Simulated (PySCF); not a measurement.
Job file and geometry (Å, from GFN2-xTB) of an NMR shielding run on `C#CCP(CC=C)N(C)C`, C$_{8}$H$_{14}$NP, GIAO PBE0/pcSseg-1 NMR shielding, non-relativistic, gas phase in PySCF; density fitting, a coarse starting grid and PySCF grid level 2 are the driver's defaults:

```
{"job": {"kind": "nmr", "xc": "PBE0", "basis": "pcSseg-1"}, "charge": 0, "multiplicity": 1}
C      1.132761     3.289034    -1.482328
C      1.122341     2.239699    -0.904530
C      1.106603     0.965387    -0.232374
P     -0.210109    -0.195008    -0.897459
C      0.403084    -1.704624     0.046614
C      1.770307    -2.091986    -0.388392
C      2.838053    -2.063307     0.390385
N     -1.454634     0.242494     0.249116
C     -1.945739     1.605206     0.108283
C     -2.581857    -0.674490     0.304368
H      1.146453     4.212705    -1.978722
H      0.936564     1.092679     0.842027
H      2.067246     0.465660    -0.394502
H     -0.284461    -2.524608    -0.179754
H      0.364263    -1.481951     1.116125
H      1.859130    -2.405662    -1.421250
H      3.812691    -2.351469     0.035041
H      2.778753    -1.755271     1.422080
H     -2.638052     1.721561    -0.734432
H     -1.115442     2.294014    -0.030562
H     -2.477448     1.876313     1.023605
H     -2.230754    -1.699785     0.391469
H     -3.238187    -0.599606    -0.571692
H     -3.173299    -0.437221     1.191546
```

Problem. What does the program print?

Solution. 
```
coarse grid: 20056 points
cycle   1  E = -708.5008765203  dE =  1.161e+00  |g| = 5.095e-01  |ddm| = 4.609e+00
cycle   2  E = -708.5034354442  dE = -2.559e-03  |g| = 5.057e-01  |ddm| = 1.108e+00
cycle   3  E = -708.5668876218  dE = -6.345e-02  |g| = 9.241e-02  |ddm| = 5.682e-01
cycle   4  E = -708.5684099844  dE = -1.522e-03  |g| = 4.473e-02  |ddm| = 1.329e-01
cycle   5  E = -708.5688349256  dE = -4.249e-04  |g| = 1.474e-02  |ddm| = 4.801e-02
cycle   6  E = -708.5688817337  dE = -4.681e-05  |g| = 5.800e-03  |ddm| = 1.695e-02
cycle   7  E = -708.5688891326  dE = -7.399e-06  |g| = 1.681e-03  |ddm| = 5.681e-03
final grid: 187792 points
cycle   8  E = -708.6314663084  dE = -6.768e-05  |g| = 1.109e-02  |ddm| = 5.903e-02
cycle   9  E = -708.6314560578  dE =  1.025e-05  |g| = 1.291e-02  |ddm| = 2.342e-02
cycle  10  E = -708.6314975483  dE = -4.149e-05  |g| = 1.790e-03  |ddm| = 1.380e-02
cycle  11  E = -708.6314982899  dE = -7.416e-07  |g| = 5.223e-04  |ddm| = 1.820e-03
cycle  12  E = -708.6314983478  dE = -5.794e-08  |g| = 2.125e-04  |ddm| = 6.347e-04
cycle  13  E = -708.6314983579  dE = -1.013e-08  |g| = 7.426e-05  |ddm| = 2.223e-04
cycle  14  E = -708.6314983593  dE = -1.352e-09  |g| = 1.604e-05  |ddm| = 9.403e-05
cycle  15  E = -708.6314983593  dE = -6.503e-11  |g| = 4.541e-06  |ddm| = 1.875e-05
converged SCF energy = -708.6314983593

GIAO shielding tensors (ppm)
atom      isotropic    diamagn.    paramagn.     s11        s22        s33       span
  0 C      109.972     258.495    -148.523     39.712     42.619    247.585    207.873
  1 C       97.938     258.820    -160.882     -4.767      4.032    294.548    299.315
  2 C      160.864     257.423     -96.559    146.445    159.439    176.707     30.262
  3 P      261.589     968.197    -706.608    149.581    273.388    361.799    212.218
  4 C      140.412     255.964    -115.553    110.106    152.475    158.654     48.548
  5 C       43.796     257.126    -213.330    -77.614     43.729    165.274    242.888
  6 C       61.788     253.418    -191.630    -51.717     80.363    156.719    208.436
  7 N      221.160     329.101    -107.941    186.811    228.298    248.371     61.560
  8 C      142.840     246.821    -103.982    117.772    127.177    183.569     65.798
  9 C      144.565     246.124    -101.559    117.483    130.137    186.076     68.593
 10 H       30.180      34.615      -4.435     24.838     25.104     40.599     15.761
 11 H       29.588      32.758      -3.170     26.079     29.461     33.225      7.145
 12 H       28.783      31.657      -2.874     21.509     29.489     35.352     13.843
 13 H       28.589      33.069      -4.480     23.844     29.332     32.591      8.747
 14 H       29.644      35.351      -5.707     26.176     29.715     33.041      6.865
 15 H       25.633      30.672      -5.039     22.807     25.192     28.900      6.092
 16 H       26.237      27.434      -1.197     22.890     25.412     30.410      7.520
 17 H       26.250      31.598      -5.348     22.052     25.556     31.142      9.091
 18 H       29.728      30.321      -0.593     26.464     26.722     35.998      9.533
 19 H       28.065      31.495      -3.430     21.045     29.278     33.871     12.827
 20 H       29.144      30.449      -1.305     24.912     26.190     36.331     11.419
 21 H       29.205      31.804      -2.599     23.200     29.424     34.990     11.790
 22 H       29.793      29.803      -0.009     25.869     27.083     36.428     10.558
 23 H       29.217      29.877      -0.660     24.782     26.259     36.610     11.828
```

Size and cost of the density-fitted run: 247 basis functions, of the order of 3 core-minutes.
